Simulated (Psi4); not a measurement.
Cl4Se, charge -1, quartet, geometry from GFN2-xTB of the parent state (a state made from the parent by changing its charge; the spin is typed, not shown lowest) (a gas-phase anion, which may not be bound at this level).

The Psi4 input:
```
memory 2 GB

molecule mol {
-1 4
  Se    0.027561   -0.034455    0.547568
  Cl    0.925975   -1.150438   -1.022558
  Cl    1.878870    1.387565    0.606973
  Cl   -1.102224    1.370333   -1.285446
  Cl   -1.757745   -1.538548    0.605896
}

set basis 6-31g*
set reference uks

energy('tpss')
print_variables()
```

### Question
What does this run give for the <S^2>, total energy, nuclear repulsion energy?

### Answer

| Item | Result |
|---|---|
| <S^2> | 3.753 |
| total energy | -115430.1877 eV |
| nuclear repulsion energy | 788.0308 Eh |

A gas-phase anion may not be bound at this level; its values then depend on the basis.

These values belong to the state on which the SCF converged, which isn't shown to be the lowest.

### Question
Roughly what does it cost on one core?

### Answer
very roughly 40 core-seconds.
